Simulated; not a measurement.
`[CH3][AlH][N]=C=O` and `O=C=[N][SnH3]` differ in one atom or group.

PBE0-D4/def2-TZVP geometries, multiplicity 1. Each molecule was computed in one conformer, which needn't be the lowest.

Elements past krypton have def2 core potentials.

```
                                          property  `[CH3][AlH][N]=C=O`
size of the dipole moment (ωB97M-V/def2-TZVPP) / D                 2.64
    size of the dipole moment (PBE/def2-TZVPP) / D                 2.54
  size of the dipole moment (B3LYP/def2-TZVPP) / D                 2.66
                 LUMO energy (PBE/def2-TZVPP) / eV                -2.05
             LUMO energy (ωB97M-V/def2-TZVPP) / eV                 0.34
               LUMO energy (B3LYP/def2-TZVPP) / eV                -1.51
```

Task: What does the change do to each property? (An estimate is asked.)

Result: The calculation gave: 
| property | `O=C=[N][SnH3]` | shift |
| --- | --- | --- |
| size of the dipole moment (ωB97M-V/def2-TZVPP) / D | 3.58 | 0.94 |
| size of the dipole moment (PBE/def2-TZVPP) / D | 3.39 | 0.85 |
| size of the dipole moment (B3LYP/def2-TZVPP) / D | 3.57 | 0.91 |
| LUMO energy (PBE/def2-TZVPP) / eV | -1.48 | 0.57 |
| LUMO energy (ωB97M-V/def2-TZVPP) / eV | 0.78 | 0.44 |
| LUMO energy (B3LYP/def2-TZVPP) / eV | -0.95 | 0.56 |

With PBE0 the HOMO falls by 0.14 eV and the LUMO rises by 0.58 eV, so the gap widens by about 0.72 eV. PBE moves the HOMO by -0.07 eV and ωB97M-V by -0.18 eV. Dipoles are sizes alone; their direction can turn.

B3LYP here is the variant with VWN-RPA as its local correlation; programs differ in this.

Positive LUMOs are unbound, so they and the gaps depend on the basis.

Wall times of runs on species here (7 to 9 atoms): PBE0-D4/def2-TZVPP single point (2 runs), 1.3 to 1.9 s each; B97M-V/def2-TZVPP single point (2 runs), 3.9 to 4.8 s each; wB97M-V/def2-TZVPP single point (2 runs), 6 to 6.5 s each; PBE0-D4/def2-TZVP relaxation (2 runs), 14 to 15 s each; PBE0-D4/def2-TZVP vibrational analysis (2 runs), 49 to 87 s each. They ran on 2 to 4 threads of Arm Neoverse V2 (where recorded). Some hosts were shared, and the program was a development build.
